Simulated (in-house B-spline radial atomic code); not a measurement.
Whole-atom quantities along the 64-electron series, configuration 1s2 2s2 2p6 3s2 3p6 3d10 4s2 4p6 4d10 4f14 5s2 5p1/2(2). Breit and QED terms are first order and not part of the total energy; the density at the nucleus is averaged over the nuclear charge. Computed with an all-electron radial atomic-structure program (B-spline basis): Dirac-Hartree-Fock, jj configuration that fills j = l - 1/2 first, finite nuclei.

| ion | Z | E/Z² (Eh) | Σ<r²> (bohr²) | n(0)/Z³ (bohr⁻³) | Lamb diamagnetic shielding (ppm) | repulsion over attraction | Breit energy (eV) | self-energy (eV) | vacuum polarisation (eV) |
| --- | --- | --- | --- | --- | --- | --- | --- | --- | --- |
| W10+ | 74 | -2.9451 | 16.339 | 3.2268 | 9570.75 | 0.1406 | 458.3 | 381.11 | -68.701 |
| Re11+ | 75 | -2.9639 | 15.266 | 3.3583 | 9765.74 | 0.13923 | 480.25 | 401.37 | -73.405 |
| Os12+ | 76 | -2.9826 | 14.312 | 3.4878 | 9962.53 | 0.13784 | 502.98 | 422.54 | -78.391 |
| Ir13+ | 77 | -3.0012 | 13.457 | 3.6371 | 10161.4 | 0.13644 | 526.5 | 444.64 | -83.703 |
| Pt14+ | 78 | -3.0198 | 12.687 | 3.7859 | 10362.2 | 0.13504 | 550.84 | 467.71 | -89.336 |
| Au15+ | 79 | -3.0383 | 11.987 | 3.9467 | 10565.2 | 0.13362 | 576.01 | 491.82 | -95.325 |
| Hg16+ | 80 | -3.0567 | 11.35 | 4.1111 | 10770.5 | 0.13221 | 602.04 | 516.99 | -101.68 |
| Tl17+ | 81 | ? | ? | ? | ? | ? | ? | ? | ? |
| Pb18+ | 82 | ? | ? | ? | ? | ? | ? | ? | ? |
| Bi19+ | 83 | -3.1116 | 9.7354 | 4.6696 | 11401.2 | 0.12796 | 685.5 | 599.39 | -123.24 |
| Po20+ | 84 | -3.1298 | 9.2778 | 4.8678 | 11616.6 | 0.12654 | 715.18 | 629.31 | -131.34 |
| At21+ | 85 | ? | ? | ? | ? | ? | ? | ? | ? |
| Rn22+ | 86 | -3.1662 | 8.4582 | 5.2763 | 12056 | 0.12373 | 777.48 | 693.13 | -149.03 |

Fill in the row of Tl17+.

E/Z² (Eh): -3.075; Σ<r²> (bohr²): 10.767; n(0)/Z³ (bohr⁻³): 4.2898; Lamb diamagnetic shielding (ppm): 10978.2; repulsion over attraction: 0.13079; Breit energy (eV): 628.95; self-energy (eV): 543.28; vacuum polarisation (eV): -108.44.

Fill in the row of Pb18+.

E/Z² (Eh): -3.0933; Σ<r²> (bohr²): 10.23; n(0)/Z³ (bohr⁻³): 4.4736; Lamb diamagnetic shielding (ppm): 11188.4; repulsion over attraction: 0.12937; Breit energy (eV): 656.76; self-energy (eV): 570.73; vacuum polarisation (eV): -115.62.

Fill in the row of At21+.

E/Z² (Eh): -3.148; Σ<r²> (bohr²): 8.8531; n(0)/Z³ (bohr⁻³): 5.1049; Lamb diamagnetic shielding (ppm): 11835.1; repulsion over attraction: 0.12513; Breit energy (eV): 745.85; self-energy (eV): 660.55; vacuum polarisation (eV): -139.99.

With what power of Z does the column «Σ<r²> (bohr²)» change over this range?

A fit of the logarithm of its size against log Z from Z = 74 to 86 has slope -4.36. Unscreened non-relativistic hydrogenic orbitals would give -2.

Cost: 13 timed runs behind this took 0.75 to 1.4 s of wall time each (median 1.2 s), on one thread (processor not recorded).
